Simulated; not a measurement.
Born–Oppenheimer molecular dynamics of C3H9NSi (14 atoms, charge 0, multiplicity 1). It starts from a relaxed structure.

These are results of RKS revPBE/6-31G, not measurements.

| Property | Result |
| --- | --- |
| ensemble | NVT, Nosé–Hoover chain |
| time step | 1 fs |
| steps asked | 250 |
| set temperature | 300 K |
| thermostat | time constant 100 fs, chain length 3 (defaults) |
| masses | H 3.016 u |
| seed | 597813 |

Frames 20 fs apart, positions in Å.

Velocities at 0.0 fs (Å/ps):

```
C 1.24 -3.32 1.14
N -3.46 -4.01 -10.56
C -4.31 7.14 4.78
C -4.47 3.83 3.85
Si 2.52 1.50 -0.81
H 2.44 5.51 -4.59
H 8.16 2.90 -1.94
H 8.89 -17.12 12.69
H -5.43 8.94 -11.80
H -0.02 -1.15 7.52
H -7.96 -1.78 -8.24
H 10.00 -9.05 10.31
H 4.37 -8.75 7.42
H 2.19 -5.32 6.31
```

```xyz
14
Properties=species:S:1:pos:R:3 time_fs=0.0 energy_less_start_eV=0.000 T=300
C -1.846 0.494 -0.562
N -0.512 0.190 -0.072
C 0.391 -0.810 -0.713
C 1.631 -0.661 0.249
Si 0.625 0.701 1.226
H -1.833 0.899 -1.598
H -2.317 1.252 0.086
H -2.504 -0.403 -0.562
H 0.635 -0.552 -1.766
H -0.037 -1.836 -0.707
H 1.862 -1.572 0.823
H 2.544 -0.303 -0.250
H 1.131 2.145 1.203
H 0.215 0.427 2.674
14
Properties=species:S:1:pos:R:3 time_fs=20.0 energy_less_start_eV=0.192 T=180
C -1.854 0.445 -0.566
N -0.482 0.262 -0.073
C 0.403 -0.779 -0.744
C 1.603 -0.662 0.259
Si 0.630 0.709 1.222
H -1.931 0.779 -1.638
H -2.303 1.208 0.075
H -2.489 -0.474 -0.487
H 0.596 -0.533 -1.838
H -0.027 -1.809 -0.689
H 1.662 -1.595 0.833
H 2.597 -0.375 -0.142
H 1.240 2.155 1.301
H 0.263 0.367 2.630
14
Properties=species:S:1:pos:R:3 time_fs=40.0 energy_less_start_eV=0.247 T=154
C -1.904 0.439 -0.522
N -0.481 0.290 -0.177
C 0.391 -0.745 -0.737
C 1.607 -0.711 0.276
Si 0.655 0.716 1.239
H -1.916 0.713 -1.613
H -2.448 1.243 0.001
H -2.421 -0.546 -0.348
H 0.794 -0.484 -1.791
H -0.136 -1.732 -0.819
H 1.766 -1.598 0.915
H 2.593 -0.499 -0.210
H 1.187 2.157 1.287
H 0.182 0.357 2.672
14
Properties=species:S:1:pos:R:3 time_fs=60.0 energy_less_start_eV=0.291 T=141
C -1.828 0.416 -0.523
N -0.457 0.351 -0.160
C 0.423 -0.722 -0.723
C 1.585 -0.737 0.292
Si 0.639 0.704 1.211
H -2.107 0.561 -1.613
H -2.294 1.220 0.081
H -2.434 -0.505 -0.287
H 0.769 -0.435 -1.792
H -0.113 -1.713 -0.844
H 1.669 -1.691 0.861
H 2.538 -0.419 -0.178
H 1.138 2.094 1.272
H 0.127 0.426 2.654
14
Properties=species:S:1:pos:R:3 time_fs=80.0 energy_less_start_eV=0.355 T=123
C -1.869 0.410 -0.461
N -0.437 0.336 -0.189
C 0.439 -0.750 -0.836
C 1.591 -0.686 0.279
Si 0.601 0.705 1.229
H -1.950 0.635 -1.555
H -2.316 1.325 0.039
H -2.391 -0.528 -0.106
H 0.767 -0.507 -1.924
H -0.078 -1.782 -0.777
H 1.639 -1.669 0.820
H 2.637 -0.471 0.010
H 1.265 2.095 1.246
H 0.064 0.436 2.623
14
Properties=species:S:1:pos:R:3 time_fs=100.0 energy_less_start_eV=0.362 T=144
C -1.873 0.452 -0.486
N -0.423 0.293 -0.226
C 0.458 -0.713 -0.740
C 1.622 -0.710 0.275
Si 0.608 0.688 1.218
H -2.177 0.495 -1.558
H -2.258 1.344 0.104
H -2.503 -0.433 -0.139
H 0.799 -0.484 -1.796
H -0.041 -1.743 -0.861
H 1.644 -1.622 0.910
H 2.585 -0.424 -0.167
H 1.291 2.114 1.318
H -0.012 0.429 2.571
14
Properties=species:S:1:pos:R:3 time_fs=120.0 energy_less_start_eV=0.306 T=202
C -1.878 0.435 -0.480
N -0.475 0.329 -0.173
C 0.440 -0.763 -0.778
C 1.599 -0.713 0.316
Si 0.625 0.694 1.188
H -2.047 0.616 -1.561
H -2.268 1.393 -0.045
H -2.502 -0.428 -0.046
H 0.874 -0.471 -1.765
H -0.065 -1.796 -0.858
H 1.865 -1.636 0.835
H 2.569 -0.411 -0.117
H 1.162 2.100 1.368
H -0.001 0.362 2.571
14
Properties=species:S:1:pos:R:3 time_fs=140.0 energy_less_start_eV=0.268 T=251
C -1.839 0.488 -0.506
N -0.454 0.284 -0.166
C 0.443 -0.776 -0.791
C 1.647 -0.691 0.251
Si 0.600 0.698 1.243
H -1.970 0.467 -1.609
H -2.244 1.397 -0.019
H -2.503 -0.394 -0.164
H 0.667 -0.526 -1.838
H -0.101 -1.783 -0.723
H 1.673 -1.601 0.825
H 2.597 -0.295 -0.151
H 1.117 2.086 1.259
H 0.125 0.301 2.673
14
Properties=species:S:1:pos:R:3 time_fs=160.0 energy_less_start_eV=0.343 T=220
C -1.824 0.455 -0.564
N -0.457 0.267 -0.161
C 0.376 -0.735 -0.707
C 1.606 -0.628 0.225
Si 0.612 0.663 1.270
H -1.938 0.602 -1.665
H -2.186 1.412 -0.180
H -2.546 -0.369 -0.208
H 0.591 -0.616 -1.775
H -0.004 -1.802 -0.699
H 1.850 -1.529 0.762
H 2.552 -0.413 -0.265
H 1.056 2.144 1.304
H 0.266 0.349 2.701
14
Properties=species:S:1:pos:R:3 time_fs=180.0 energy_less_start_eV=0.417 T=189
C -1.893 0.538 -0.603
N -0.503 0.272 -0.060
C 0.386 -0.867 -0.722
C 1.684 -0.675 0.226
Si 0.635 0.676 1.243
H -1.785 0.554 -1.718
H -2.346 1.460 -0.190
H -2.590 -0.325 -0.356
H 0.663 -0.571 -1.747
H -0.143 -1.838 -0.604
H 1.991 -1.568 0.791
H 2.463 -0.140 -0.298
H 1.003 2.214 1.418
H 0.301 0.232 2.671
14
Properties=species:S:1:pos:R:3 time_fs=200.0 energy_less_start_eV=0.256 T=310
C -1.803 0.500 -0.627
N -0.534 0.196 -0.072
C 0.338 -0.822 -0.644
C 1.642 -0.559 0.222
Si 0.630 0.672 1.255
H -1.823 0.710 -1.734
H -2.128 1.465 -0.172
H -2.598 -0.257 -0.449
H 0.453 -0.721 -1.732
H 0.005 -1.837 -0.543
H 2.037 -1.481 0.713
H 2.469 -0.201 -0.384
H 1.067 2.099 1.350
H 0.273 0.136 2.670
14
Properties=species:S:1:pos:R:3 time_fs=220.0 energy_less_start_eV=0.349 T=270
C -1.794 0.566 -0.597
N -0.520 0.153 -0.076
C 0.364 -0.903 -0.653
C 1.665 -0.577 0.105
Si 0.584 0.665 1.274
H -1.620 0.765 -1.687
H -2.221 1.508 -0.124
H -2.573 -0.189 -0.481
H 0.434 -0.780 -1.733
H 0.036 -1.878 -0.418
H 2.050 -1.421 0.747
H 2.493 -0.044 -0.437
H 1.034 2.078 1.345
H 0.249 0.273 2.728
```

Of the whole run (250 fs, mean temperature of the second half 231 K): The conserved energy stayed within 0.43 meV per atom of its start (net change 0.4 meV per atom), so the integration is sound. The mean temperature of the second half is 23 % below the set value. A run of 0.25 ps of so small a system gives no equilibrium averages. Limits of this set-up: no polarisation functions.

Time of the run: 7.1 min on 1 CPU thread of a shared host.
